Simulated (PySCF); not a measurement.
**Correlation energy of Th⁷⁰⁺ (thorium, charge +70)**

[Ar] 3d2, high-spin 3F determinant. All numbers are calculated (PySCF 2.14, the spin-free X2C one-electron Hamiltonian (Gaussian nucleus), in an even-tempered Gaussian basis (17 s from 23 bohr⁻², ratio 2.5; 13 p from 30 bohr⁻², ratio 2.5; 7 d from 30 bohr⁻², ratio 2.5; 4 f from 100 bohr⁻², ratio 2.7; 3 g from 150 bohr⁻², ratio 2.7)). Frozen: [Ne]; 10 electrons correlated; the 27 highest virtual orbitals of each spin left out.

```
  level  correlation energy (mhartree)
   CCSD                        -513.92
    (T)                          -0.97
CCSD(T)                        -514.89
```

Diagnostics: T1 = 0.00012, D1 = 0.0003, largest double amplitude 0.015.

Spin-orbit coupling is strong in this species (close to jj coupling), so the high-spin LS determinant is a model state, not a physical level.

Cost of the coupled-cluster step: 93 s of wall time on 2 threads of Neoverse-V1 (shared host), for 10 correlated electrons.

At this charge the one-electron X2C treatment keeps the bare 1/r₁₂, with no two-electron picture change or Breit term. The effect here is smaller than on the frozen 1s shell; and a scalar Hamiltonian misses the large spin-orbit splitting of the p shells, which matters for ns² → np² pairs.

Spin-orbit coupling is strong in this species, so the high-spin LS determinant is a model state.
